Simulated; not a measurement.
`OBSCO` + `FC([SiH3])Cl` → `OBC(F)Cl` + `OCS[SiH3]`  (redistribution)

Gas-phase electronic energies from the program, PBE0-D4/def2-TZVP geometries. CBS: MP2 limit from def2 TZ/QZ plus the TZ coupled-cluster correction, frozen cores. DFT in def2-TZVPP. B3LYP here is the variant with VWN-RPA as its local correlation; programs differ in this. One conformer a species, not always the lowest.

```csv
level,ΔE (kJ/mol)
PBE-D4,-4.6
B3LYP-D4,-5.0
r2SCAN,-5.4
CCSD(T)/def2-TZVPP,-5.3
```

**Question.** What does CCSD(T)/CBS give? (Best estimate.)

**Answer.** The program gave: -6.0 kJ/mol. The listed levels differ from it by 1.4, 1.0, 0.6, 0.7 kJ/mol.

Largest T1 diagnostic among the species: 0.013.

CCSD(T)/CBS has its own doubt, a few kJ/mol and more with outer-core shells, so smaller differences from it don't rank the levels.

Wall-clock times of runs on species here: PBE0-D4/def2-TZVP vibrational analysis (3 runs), 90 s to 3 min each. They ran on 2 threads of AMD EPYC 7B13 or Arm Neoverse V1. Shared hosts; development build.
